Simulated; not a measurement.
**Vertical ionisation from total energies**

System: neopentasilane (H12Si5), singlet, geometry from GFN2-xTB. Level: MP2/def2-SV(P). Sums are taken with unrounded values, so a last digit can differ.

Total energies at one geometry, open shells unrestricted:

```
state                           E (Eh)
-------------------------  -----------
charge +0, multiplicity 1  -1451.57024
charge +1, multiplicity 2  -1451.20603
charge +0, multiplicity 3  -1451.32089
```

**Question.** Work out the vertical ionisation energy, the singlet-triplet gap.

**Answer.** IP = E(+1) - E(0) = 0.36421 Eh × 27.2114 eV/Eh = 9.91 eV. The triplet lies 0.24934 Eh = 6.79 eV above the singlet. All are values of this method in this basis, for the states on which the SCF converged; none is measured.
